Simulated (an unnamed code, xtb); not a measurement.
One start, two levels: H9NSi3 (intended: SMILES [SiH3]N[SiH2][SiH3]), torsions set: Si1-N2-Si3-Si4 = 0 deg, H5-Si1-N2-Si3 = -60 deg, N2-Si3-Si4-H11 = 120 deg.

```xyz
13

Si    -0.2176     1.3582     1.0153
N      1.3890     0.7325     0.5271
Si     1.1332    -0.6445    -0.5920
Si    -1.0539    -0.9930    -0.9002
H     -0.9481     1.8025    -0.1808
H     -0.0558     2.5000     1.9288
H     -0.9887     0.2960     1.6781
H      1.8294     0.3400     1.3889
H      1.7388    -0.3222    -1.8923
H      1.7701    -1.8636    -0.0684
H     -1.3757    -0.8406    -2.3267
H     -1.8183    -0.0129    -0.1150
H     -1.4022    -2.3526    -0.4627
```
Charge 0, spin multiplicity 1.

With GFN2-xTB (xtb) the first stationary point (minimum) lies 25.8 kcal/mol below the start; the intended bonds are there; point group C1.

Q: What does B3LYP (VWN5)-D3(BJ)/def2-TZVP, restricted (unnamed code) give from the same start?

A: The same connectivity: the first stationary point (minimum) lies 21.3 kcal/mol below the start; the intended bonds are there; point group C1.
Bond lengths (Å): Si1–N2 1.729, Si1–H5 1.481, Si1–H6 1.484, Si1–H7 1.484, N2–Si3 1.738, N2–H8 1.010, Si3–Si4 2.350, Si3–H9 1.486, Si3–H10 1.485, Si4–H11 1.486, Si4–H12 1.485, Si4–H13 1.485; angles (°): N2–Si1–H5 106.3, N2–Si1–H6 111.9, N2–Si1–H7 112.3, H5–Si1–H6 109.5, H5–Si1–H7 109.2, H6–Si1–H7 107.5, Si1–N2–Si3 127.7, Si1–N2–H8 117.1, Si3–N2–H8 115.2, N2–Si3–Si4 112.1, N2–Si3–H9 110.6, N2–Si3–H10 107.2, Si4–Si3–H9 108.6, Si4–Si3–H10 109.8 (the first ones only). B3LYP (VWN5)-D3(BJ): Another start of this set ends 0.31 kcal/mol lower at this level (same bonds; that end against this one: another conformation, Si–N–Si–Si torsions 17° against 67°; C1). Bonds are judged by distance (1.2 times the sum of covalent radii, 1.32 for bridging hydrogen, 1.5 where pieces are held stiffly; atoms across a flat four-ring of two O, N, S or halogen bridges, and doubly bridged s-block atoms, are not joined).
